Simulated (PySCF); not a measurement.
**Two-component Hartree-Fock for Po(47+) (polonium, charge +47)**

Start: [Kr] 4d1; 4d3/2 filled at m_j = +3/2. Calculated with PySCF 2.14 in an even-tempered Gaussian basis (16 s from 6.6 bohr⁻², ratio 2.8; 14 p from 8.5 bohr⁻², ratio 2.8; 9 d from 8.5 bohr⁻², ratio 2.8; 3 f from 30 bohr⁻², ratio 3): generalised Hartree-Fock with the X2C-1e Hamiltonian and a Gaussian nucleus; one run each with spin-orbit coupling (SO) switched off, then screened by Boettger's factors.

```
spinor shell  electrons  ε, spin-free (eV)  ε, screened SO (eV)  weight of nominal j (screened SO)  rms radius, screened SO (bohr)
       1s1/2          2           -96030.8             -95984.7                              1.000                          0.0175
       2s1/2          2           -19445.8             -19430.4                              1.000                          0.0706
       2p1/2          2           -16963.3             -18749.7                              1.000                          0.0595
       2p3/2          4           -16963.3             -16283.9                              1.000                          0.0681
       3s1/2          2            -6510.4              -6504.6                              1.000                           0.178
       3p1/2          2            -5786.5              -6203.9                              1.000                           0.170
       3d3/2          4            -5076.3              -5148.2                              1.000                           0.162
       3d5/2          6            -5076.3              -5023.4                              1.000                           0.166
       4s1/2          2            -2988.6              -2986.4                              1.000                           0.374
       4p1/2          2            -2720.9              -2857.5                              1.000                           0.367
       4p3/2          4            -2720.9              -2666.4                              1.000                           0.393
       4d3/2          1            -2459.6              -2482.4                              1.000                           0.374
```

Q: Where does 3p3/2 lie, and what is the 3p spin-orbit splitting (screened SO)?

A: At -5622.5 eV, 581.41 eV above 3p1/2.

| quantity | spin-free | screened SO |
| --- | --- | --- |
| E (hartree) | -20630.83641 | -20676.76905 |
| M_J | 3/2 | 3/2 |
| ⟨J²⟩ | 4.235 | 3.750 |
| ⟨L²⟩ | 6.001 | 6.144 |
| ⟨S²⟩ | 0.750 | 0.893 |

Each row is a mean over spinors that exchange with the open shell spreads.

Breit and QED terms are absent; they matter most for the inner s and p1/2 levels.

Densities and radii are taken from the X2C orbitals without a picture-change correction, which distorts them close to the nucleus.

Without spin-orbit coupling the j labels of p, d and f shells carry no meaning; the spin-free column gives the mean over the occupied spinors of each nl shell, and its ⟨J²⟩ belongs to a mixture of degenerate components.
